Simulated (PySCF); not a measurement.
Al(H)2(F)(OMe2) (C2H8AlFO), SMILES COC.[F][AlH2] (of its parts, which are bonded in the computed structure), neutral, multiplicity 1.

Geometry optimised at ωB97X-D3(BJ)/def2-SVP. The structure was generated by enumeration; whether it is a known compound was not checked.

Two levels are set side by side: PBE/def2-TZVP (PySCF) and M06-2X/def2-TZVP (PySCF). Same geometry, gas phase. Differences are taken from unrounded values.

| quantity | PBE |
|---|---|
| orbital gap (eV) | 5.70 |
| highest occupied level (eV) | -6.23 |
| lowest empty level (eV) | -0.53 |
| dipole moment (D) | 5.34 |
| mean polarisability (bohr³) | 59.0 |

Question: These are the PBE values. What does M06-2X give? (Estimate from the structure and the level; the computed values follow.)

Answer: 
| quantity | M06-2X | PBE minus M06-2X |
|---|---|---|
| orbital gap (eV) | 9.66 | -3.97 |
| highest occupied level (eV) | -8.73 | 2.51 |
| lowest empty level (eV) | 0.93 | -1.46 |
| dipole moment (D) | 5.56 | -0.22 |
| mean polarisability (bohr³) | 55.7 | 3.3 |

PBE's occupied levels lie high since its potential decays too fast outside the molecule; exact exchange lowers them and widens the gap. Loosely held outer electrons make PBE densities more polarisable. Differences between two approximate levels are no errors against the true value.

Rough cost on one machine, each run with all the roots and properties that it gave: M06-2X against PBE about 4 times.
